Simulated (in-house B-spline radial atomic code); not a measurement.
## PBE0 excitations of Bh⁷⁺

Method: PBE0. Computed with an all-electron radial atomic-structure program (B-spline basis): linear response of the closed shell [Rn] 5f14 with the functional's adiabatic kernel; scalar-relativistic (spin-free one-electron X2C), finite nucleus, no spin-orbit coupling, no double excitations, S, P, D and F terms only; shells from n = 4 respond. Only terms of natural parity with L up to 3 were computed.

Spin-orbit coupling is strong here, so these LS terms don't match observed levels.

Command:
```bash
python run_td.py task.json out
```
Settings (radii: box in bohr, nucleus in fm):
```
Z                        107
electrons                100
configuration            [Rn] 5f14
hamiltonian              x2c
method                   pbe0
box_radius               12.81
rms_radius               5.97332
intervals                68
```

Time taken, with all properties: 4.5 s on 1 thread of Intel(R) Xeon(R) 6975P-C (Granite Rapids), on a shared host.

The lowest states, in the order of their Tamm-Dancoff energies; the method's threshold (minus the highest occupied level) is 125.79 eV. Labels give the largest channel, * marks a mixed state, and oscillator strengths are full-response dipole values. Semilocal kernels can invert the small singlet-triplet splittings of Rydberg terms. Energies in eV:

```csv
state,full response,Tamm-Dancoff,oscillator strength
5f → 6d 3P,41.51,41.59,-
5f → 6d 3F,?,?,-
5f → 6d 1F,?,?,-
5f → 6d 1P,44.23,44.39,0.0987
6p → 6d 3P,46.49,46.56,-
6p → 6d 3F,47.02,47.08,-
6p → 6d 1F,49.00,49.03,-
5f → 7s 3F,50.15,50.16,-
5f → 7s 1F,50.44,50.45,-
```

(1) Where does 5f → 6d 1F lie?

(2) Where does 5f → 6d 3F lie?

(3) How large is the singlet-triplet splitting of 5f → 6d (F terms) in Tamm-Dancoff?

(4) What polarisabilities and dispersion coefficient does the method give?

Results:

(1) At 43.34 eV in full response, 43.35 eV in Tamm-Dancoff.

(2) At 42.43 eV in full response, 42.47 eV in Tamm-Dancoff.

(3) 0.879 eV, from the unrounded values.

(4) Dipole 2.461 bohr³, quadrupole 2.857 bohr⁵, C6 12.73 hartree·bohr⁶ for two such species.
